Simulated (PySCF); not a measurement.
Members of one series of related molecules.

All values: B3LYP/def2-SVPD (PySCF) at GFN2-xTB geometries, gas phase, one conformer each. Core orbitals are frozen in the response; Δα² is half the sum of the squared differences of the principal polarisabilities.

(1) Rank by polarisability anisotropy Δα, lowest first.
A. `FC(F)(F)C#CC1=CCC1`
B. `C#CC1=CC[SiH2]1`
C. `[CH:1]#[C:2][C:3]1=[CH:4][SiH2:5][CH2:6][CH2:7]1` with C3–C4–Si5–C6 8°, C4–Si5–C6–C7 -15°, Si5–C6–C7–C3 18°, C2–C3–C7–C6 168°
D. `C#CC1=C[SiH2]C1`

(2) Rank by HOMO energy, highest first.
A. `FC(F)(F)C#CC1=CCC1`
B. `C#CC1=C[SiH2]C1`
C. `C#CC1=CC[SiH2]1`

Results:

(1) B (7.91 Å³), C (9.45 Å³), D (9.74 Å³), A (10.92 Å³).

(2) C (-6.71 eV), B (-6.92 eV), A (-7.27 eV).

All values together:

```csv
SMILES,formula,μ (D),HOMO (eV),LUMO (eV),α (Å³),Δα (Å³),electrons,α per electron (Å³)
FC(F)(F)C#CC1=CCC1,C7H5F3,4.18,-7.27,-1.81,13.32,10.92,74,0.180
C#CC1=C[SiH2]CC1,C6H8Si,0.52,-6.83,-1.29,14.42,9.45,58,0.249
C#CC1=CC[SiH2]1,C5H6Si,0.94,-6.71,-1.13,12.83,7.91,50,0.257
C#CC1=C[SiH2]C1,C5H6Si,0.19,-6.92,-1.37,12.84,9.74,50,0.257
```

Conformers: `[CH:1]#[C:2][C:3]1=[CH:4][SiH2:5][CH2:6][CH2:7]1` with C3–C4–Si5–C6 8°, C4–Si5–C6–C7 -15°, Si5–C6–C7–C3 18°, C2–C3–C7–C6 168°.

Time and hardware: 4 timed runs behind this (TDDFT B3LYP/def2-SVPD; inputs of 12 to 15 atoms) took 34 s to 1.9 min of wall time each, on one thread of Arm Neoverse N1. The hosts were shared, so the times are rough.
